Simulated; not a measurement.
An elementary step

Start structure (CH5F2Si (charge -1), singlet), relaxed at PBE0-D4/def2-TZVPD:

```
9
angstrom
F -1.2416 -1.3792 1.1179
C -0.9908 -0.3927 0.1367
Si 0.7790 0.3121 -0.1110
F 1.4814 -0.6535 1.1197
H -1.3215 -0.8121 -0.8224
H -1.6585 0.4497 0.3600
H 0.0291 1.1715 -1.2417
H 1.2133 1.5814 0.5912
H 1.7094 -0.2772 -1.1503
```

The step: [CH₅F₂Si ([F][CH2][SiH3][F])]⁻ → [CH₅F₂Si ([F][CH2][SiH3][F])]⁻; bonds formed: F1–Si3, C2–F4; bonds broken: F1–C2, Si3–F4. Computed with an electronic-structure code (basis: def2-TZVPPD and def2-QZVPPD); correlated methods freeze the cores. Extrapolation: Hartree–Fock as exp(−7.88 √X), correlation as X^−2.97. Energies below are by CCSD(T) at an estimated basis limit (MP2 extrapolated from triple and quadruple zeta, plus CCSD(T) − MP2 in triple zeta).

Problem. What are the electronic barrier and the energy of the step, from the start structure to the end structure? (An estimate is asked for; the value comes from the calculation.)

Solution. By the calculation: Barrier 302.1 kJ/mol; step energy 0.6 kJ/mol (uphill); reverse barrier, their difference, 301.4 kJ/mol. Barrier and step energy count from the start structure, the reverse barrier from the end structure.

The saddle point: One imaginary mode of 474i cm⁻¹.
```json
{"pair": "F1–Si3", "start (Å)": "2.91", "saddle (Å)": "3.85", "end (Å)": "1.76"}
{"pair": "C2–F4", "start (Å)": "2.67", "saddle (Å)": "1.89", "end (Å)": "1.41"}
{"pair": "F1–C2", "start (Å)": "1.41", "saddle (Å)": "2.22", "end (Å)": "2.49"}
{"pair": "Si3–F4", "start (Å)": "1.71", "saddle (Å)": "1.86", "end (Å)": "2.86"}
```

Zero-point energy (harmonic, PBE0-D4): ZPE is 144.8 kJ/mol at the start and 135.4 kJ/mol at the saddle, so the barrier goes from 302.1 to 292.7 kJ/mol.

First-order rate constant out of the start structure at 298 K by transition-state theory, with harmonic vibrational free energies alone and no tunnelling: ΔA‡ = 290.6 kJ/mol, so k = (kB T/h) exp(−ΔA‡/kB T) ≈ 10^-38 s⁻¹ (an order of magnitude at best: rotation, the number of equivalent paths and anharmonicity are left out).

No T1 diagnostic of these runs exceeds 0.028.

Labels in which every atom is bracketed show which atoms are joined, not bond orders.

For scale, one of the runs: CCSD(T)/def2-TZVPPD, 250 basis functions, launched by `dft run in.yaml --threads 4 --pin off --events-out ev --progress --plain --max-ram 9574MiB`. The run took 2.3 min on 4 CPU threads of an Arm Neoverse V1 (shared host), with 5.4 GiB of host memory at its peak.
